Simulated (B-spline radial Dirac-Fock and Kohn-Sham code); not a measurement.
# Scattering functions of Fm³⁹⁺

System: the Fm³⁹⁺ ion, configuration [Kr] 4d10 4f14 5s1.

The computed values come from a radial finite-basis atomic code: Dirac-Fock orbitals of the configuration average with a finite nucleus. f₀ is the Fourier transform of the spherical electron density, S the Waller-Hartree incoherent function, and s = sin θ/λ.

```
s (Å⁻¹)      f₀       S
      0  61.000   0.000
   0.05  60.928   0.056
    0.1  60.714   0.222
   0.15  60.360   0.495
    0.2  59.870   0.868
   0.25  59.248   1.335
    0.3  58.502   1.886
   0.35  57.638   2.511
    0.4  56.667   3.199
   0.45  55.596   3.941
    0.5  54.437   4.726
    0.6  51.896   6.391
    0.7  49.131   8.131
    0.8  46.229   9.901
    0.9  43.272  11.670
      1  40.334  13.414
    1.1  37.475  15.117
    1.2  34.746  16.767
    1.4  29.813  19.878
    1.6  25.692  22.721
    1.8  22.396  25.323
      2  19.841  27.732
    2.5  15.800  33.140
      3  13.509  37.725
    3.5  11.746  41.394
      4  10.129  44.229
      5   7.464  48.251
      6   5.852  51.045
```

f₀ starts at the number of electrons, 61, and has fallen to half at s ≈ 1.37 Å⁻¹. The sum of ⟨r²⟩ over the electrons is 3.890 bohr².
